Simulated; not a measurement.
Values are calculated unless marked as measured or tabulated.
All-electron atom: Po2+ in [Hg] 6p2 (the NIST ground configuration).

Code: a radial shooting solver on a logarithmic mesh with Libxc functionals. Model: Dirac Kohn-Sham, AM05, spin-unpolarised, spherical densities, finite nucleus; open shells are shared between the two j in proportion to 2j + 1; Fermi nuclear charge, rms radius 5.5628 fm.

Energy parts (eV):
total: -604857.96
kinetic: 709550.29
electron-nucleus: -1534126.05
Hartree: 230468.43
exchange-correlation: -10750.63

Orbitals (lengths in bohr, moments of r in powers of bohr; r(max) is where P^2 peaks):
[
 {"orbital": "1s1/2", "occ.": "2", "eigenvalue (eV)": "-92986.26", "r(max)": "0.009486", "small-component weight": "1.03e-01"},
 {"orbital": "2s1/2", "occ.": "2", "eigenvalue (eV)": "-16785.20", "r(max)": "0.05552", "small-component weight": "2.39e-02"},
 {"orbital": "2p1/2", "occ.": "2", "eigenvalue (eV)": "-16146.59", "r(max)": "0.04042", "small-component weight": "2.40e-02"},
 {"orbital": "2p3/2", "occ.": "4", "eigenvalue (eV)": "-13693.44", "r(max)": "0.04837", "small-component weight": "2.10e-02"},
 {"orbital": "3s1/2", "occ.": "2", "eigenvalue (eV)": "-4086.845", "r(max)": "0.1563", "small-component weight": "8.08e-03"},
 {"orbital": "3p1/2", "occ.": "2", "eigenvalue (eV)": "-3795.572", "r(max)": "0.1453", "small-component weight": "8.03e-03"},
 {"orbital": "3p3/2", "occ.": "4", "eigenvalue (eV)": "-3244.516", "r(max)": "0.1613", "small-component weight": "7.14e-03"},
 {"orbital": "3d3/2", "occ.": "4", "eigenvalue (eV)": "-2764.580", "r(max)": "0.1249", "small-component weight": "7.04e-03"},
 {"orbital": "3d5/2", "occ.": "6", "eigenvalue (eV)": "-2648.098", "r(max)": "0.1293", "small-component weight": "6.80e-03"},
 {"orbital": "4s1/2", "occ.": "2", "eigenvalue (eV)": "-963.6591", "r(max)": "0.3503", "small-component weight": "2.82e-03"},
 {"orbital": "4p1/2", "occ.": "2", "eigenvalue (eV)": "-836.1197", "r(max)": "0.3472", "small-component weight": "2.72e-03"},
 {"orbital": "4p3/2", "occ.": "4", "eigenvalue (eV)": "-699.1832", "r(max)": "0.3796", "small-component weight": "2.38e-03"},
 {"orbital": "4d3/2", "occ.": "4", "eigenvalue (eV)": "-491.0219", "r(max)": "0.3697", "small-component weight": "2.17e-03"},
 {"orbital": "4d5/2", "occ.": "6", "eigenvalue (eV)": "-465.4559", "r(max)": "0.3794", "small-component weight": "2.09e-03"},
 {"orbital": "4f5/2", "occ.": "6", "eigenvalue (eV)": "-194.4218", "r(max)": "0.3321", "small-component weight": "1.73e-03"},
 {"orbital": "5s1/2", "occ.": "2", "eigenvalue (eV)": "-189.5673", "r(max)": "0.7539", "small-component weight": "7.93e-04"},
 {"orbital": "4f7/2", "occ.": "8", "eigenvalue (eV)": "-188.4390", "r(max)": "0.3365", "small-component weight": "1.70e-03"},
 {"orbital": "5p1/2", "occ.": "2", "eigenvalue (eV)": "-144.4864", "r(max)": "0.7863", "small-component weight": "7.05e-04"},
 {"orbital": "5p3/2", "occ.": "4", "eigenvalue (eV)": "-117.1645", "r(max)": "0.8620", "small-component weight": "5.94e-04"},
 {"orbital": "5d3/2", "occ.": "4", "eigenvalue (eV)": "-53.4498", "r(max)": "0.9815", "small-component weight": "4.06e-04"},
 {"orbital": "5d5/2", "occ.": "6", "eigenvalue (eV)": "-49.9631", "r(max)": "1.011", "small-component weight": "3.81e-04"},
 {"orbital": "6s1/2", "occ.": "2", "eigenvalue (eV)": "-33.9450", "r(max)": "1.761", "small-component weight": "1.47e-04"},
 {"orbital": "6p1/2", "occ.": "0.666667", "eigenvalue (eV)": "-23.5692", "r(max)": "2.006", "small-component weight": "1.07e-04"},
 {"orbital": "6p3/2", "occ.": "1.33333", "eigenvalue (eV)": "-20.2939", "r(max)": "2.233", "small-component weight": "8.72e-05"}
]

The highest occupied level is 6p3/2 at -20.294 eV. Summed over all electrons, <r^2> = 52.27 bohr^2, which gives a Langevin (diamagnetic) susceptibility term of -41.4 x 10^-6 cm^3/mol. The electron density at the nucleus is 3.207e+06 e/bohr^3.

Run time: the run behind this took 0.28 s of wall time on one thread (processor not recorded).
